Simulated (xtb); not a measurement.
xtb input (GFN2-xTB):

```bash
xtb mol.xyz --gfn 2 --ohess tight --chrg -1 --uhf 1
```
mol.xyz:
```
3

C      0.03680525     0.01231548     0.64353027
Cl     0.75437301    -1.18263640    -0.33736202
Cl    -0.78136683     1.10488732    -0.31606318
```

End of the output:

```
   ------------------------------------------------------------------------
    298.15    0.462511E-02    0.777717E-02    0.307287E-01   -0.229515E-01
   ------------------------------------------------------------------------

         :::::::::::::::::::::::::::::::::::::::::::::::::::::
         ::                  THERMODYNAMIC                  ::
         :::::::::::::::::::::::::::::::::::::::::::::::::::::
         :: total free energy         -11.371111621381 Eh   ::
         ::.................................................::
         :: total energy              -11.348160104917 Eh   ::
         :: zero point energy           0.003152061637 Eh   ::
         :: G(RRHO) w/o ZPVE           -0.026103578101 Eh   ::
         :: G(RRHO) contrib.           -0.022951516465 Eh   ::
         :::::::::::::::::::::::::::::::::::::::::::::::::::::

optimized geometry written to: xtbopt.xyz

           -------------------------------------------------
          | TOTAL ENERGY              -11.348160104917 Eh   |
          | TOTAL ENTHALPY            -11.340382937742 Eh   |
          | TOTAL FREE ENERGY         -11.371111621381 Eh   |
          | GRADIENT NORM               0.000013006252 Eh/α |
          | HOMO-LUMO GAP               3.517939463719 eV   |
           -------------------------------------------------

------------------------------------------------------------------------
------------------------------------------------------------------------
 total:
 SCF:
 ANC optimizer:
 analytical hessian:
```
